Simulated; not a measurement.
Reactions of `N[SiH](N)O`.

Gas-phase electronic energies from the program, PBE0-D4/def2-TZVP geometries. CBS: MP2 limit from def2 TZ/QZ plus the TZ coupled-cluster correction, frozen cores. This one scheme is used for every species. Functionals use def2-TZVPP. No spin–orbit coupling; open shells (•) take unrestricted orbitals. def2 core potentials past Kr. For Br, Ga, Ge, In outer-core shells are correlated without core-valence functions, which leaves a few kJ/mol of doubt a bond. Scalar relativity is left out up to krypton. Each species was taken in one conformer, which may not be the lowest.

```json
{"reaction": "`N[SiH](N)O` + `[NH2][GaH][O][SiH3]` → `N[Si](N)(O)O[SiH3]` + `[NH2][GaH2]`", "HF/CBS(def2) (kJ/mol)": "-61", "r2SCAN-D4 (kJ/mol)": "-62", "B2PLYP (kJ/mol)": "-55", "MP2/CBS(def2) (kJ/mol)": "-55", "CCSD(T)/CBS(def2) (kJ/mol)": "-58"}
{"reaction": "`N[SiH](N)O` + `[SiH3]`• → `[NH][SiH](N)O`• + SiH₄", "HF/CBS(def2) (kJ/mol)": "55", "r2SCAN-D4 (kJ/mol)": "92", "B2PLYP (kJ/mol)": "94", "MP2/CBS(def2) (kJ/mol)": "121", "CCSD(T)/CBS(def2) (kJ/mol)": "99"}
{"reaction": "`N[SiH](N)O` + `C=[N][AlH][NH2]` → `C=N[SiH](N)O` + `[NH2][AlH][NH2]`", "HF/CBS(def2) (kJ/mol)": "0", "r2SCAN-D4 (kJ/mol)": "1", "B2PLYP (kJ/mol)": "1", "MP2/CBS(def2) (kJ/mol)": "-2", "CCSD(T)/CBS(def2) (kJ/mol)": "-2"}
{"reaction": "`N[SiH](N)O` + `[NH2][GeH2][B](O)O` → `[NH2][GeH2][SiH](N)O` + `NB(O)O`", "HF/CBS(def2) (kJ/mol)": "-41", "r2SCAN-D4 (kJ/mol)": "-38", "B2PLYP (kJ/mol)": "-36", "MP2/CBS(def2) (kJ/mol)": "-33", "CCSD(T)/CBS(def2) (kJ/mol)": "-34"}
{"reaction": "`N[SiH](N)O` + `[OH][In]([Br])[Br]` → `N[Si](N)(O)O` + `[Br][InH][Br]`", "HF/CBS(def2) (kJ/mol)": "-114", "r2SCAN-D4 (kJ/mol)": "-102", "B2PLYP (kJ/mol)": "-96", "MP2/CBS(def2) (kJ/mol)": "-92", "CCSD(T)/CBS(def2) (kJ/mol)": "-95"}
{"reaction": "`N[SiH](N)O` + `C[SiH2][Zn][NH2]` → `C[SiH2][SiH](N)O` + `[NH2][Zn][NH2]`", "HF/CBS(def2) (kJ/mol)": "105", "r2SCAN-D4 (kJ/mol)": "93", "B2PLYP (kJ/mol)": "93", "MP2/CBS(def2) (kJ/mol)": "90", "CCSD(T)/CBS(def2) (kJ/mol)": "90"}
{"reaction": "`N[SiH](N)O` + `[SiH3]C1=NC1` → `N[Si](N)(O)[SiH3]` + `C1=NC1`", "HF/CBS(def2) (kJ/mol)": "39", "r2SCAN-D4 (kJ/mol)": "22", "B2PLYP (kJ/mol)": "30", "MP2/CBS(def2) (kJ/mol)": "34", "CCSD(T)/CBS(def2) (kJ/mol)": "27"}
{"reaction": "`N[SiH](N)O` + `[F][Al]1[CH2][SiH]1Cl` → `N[Si](N)(O)Cl` + `[F][Al]1[CH2][SiH2]1`", "HF/CBS(def2) (kJ/mol)": "-22", "r2SCAN-D4 (kJ/mol)": "-20", "B2PLYP (kJ/mol)": "-16", "MP2/CBS(def2) (kJ/mol)": "-16", "CCSD(T)/CBS(def2) (kJ/mol)": "-18"}
```

Largest T1 diagnostic: 0.015, for `[NH2][Zn][NH2]`.

Wall-clock times of runs on species here (4 to 14 atoms): PBE0-D4/def2-TZVPP single point (25 runs), 0.45 to 12 s each on 2 to 4 threads, plus one NVIDIA H100 GPU for 3 of the runs; r2SCAN-D4/def2-TZVPP single point (25 runs), 0.7 to 13 s each on 2 to 4 threads, plus one NVIDIA H100 GPU for 3 of the runs; CCSD(T)/def2-TZVPP single point (23 runs), 1 s to 9.9 min each on 2 to 4 threads, plus one NVIDIA H100 GPU for 5 of the runs; PBE0-D4/def2-TZVP relaxation (25 runs), 2 s to 2.9 min each on 2 to 4 threads, plus one NVIDIA H100 GPU for 3 of the runs; PBE0-D4/def2-TZVP vibrational analysis (20 runs), 9 s to 4.9 min each on 2 to 4 threads. They ran on various AMD EPYC, Arm Neoverse and Intel Xeon processors (where recorded). Some hosts and some GPUs were shared with other jobs. The program was a development build.
